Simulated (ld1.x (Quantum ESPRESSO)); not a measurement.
# Building the PAW potential for La (revPBE, non-relativistic).

| Property | Result |
| --- | --- |
| Element | La |
| Generator | ld1.x (Quantum ESPRESSO) 7.5 |
| Type | PAW |
| Functional | revPBE |
| Relativity | non-relativistic |
| Frozen core | [Kr] 4d10 |
| Valence charge | 11 |
| Reference configuration | 4f0 5s2 5p6 5d0 6s0 6p0 (charge +3) |
| Partial waves | 5s (bound): rcut 2.00, rcutus 2.35 bohr; 6s (bound, empty): rcut 2.00, rcutus 2.35 bohr; 5p (bound): rcut 2.50, rcutus 2.95 bohr; 6p (bound, empty): rcut 2.50, rcutus 2.95 bohr; 5d (bound, empty): rcut 2.15, rcutus 2.90 bohr; 5d channel at -1.45 Ry: rcut 2.15, rcutus 2.90 bohr; 4f (bound, empty): rcut 1.40, rcutus 1.80 bohr; 4f channel at 1.9 Ry: rcut 1.40, rcutus 1.80 bohr |
| Local potential | all-electron potential smoothed inside 2.65 bohr (lloc = -2) |
| Core correction | Bessel-smoothed model core inside 1.35 bohr |
| Augmentation charge | BESSEL, radius 1.10 bohr |

All-electron outer shells of the reference configuration (revPBE, non-relativistic, ld1.x):

```
shell  level (eV)  outermost node (bohr)  outermost maximum (bohr)
   4p     -218.55                   0.35                      0.65
   4d     -130.76                   0.32                      0.67
   5s      -58.35                   0.81                      1.47
   5p      -44.43                   0.84                      1.60
   4f      -30.60                      –                      0.72
   5d      -23.98                   0.94                      2.00
   6s      -19.66                   1.88                      3.39
   6p      -15.90                   2.09                      3.79
```

Does this generation succeed?

No. ld1.x (Quantum ESPRESSO) 7.5 stopped with "new_paw_hamiltonian: negative rho": the spherical valence density built from the smooth waves and the augmentation charge turned negative at some radius.

Run time: the run behind this lasted 0.63 s of wall time on one thread (processor not recorded).
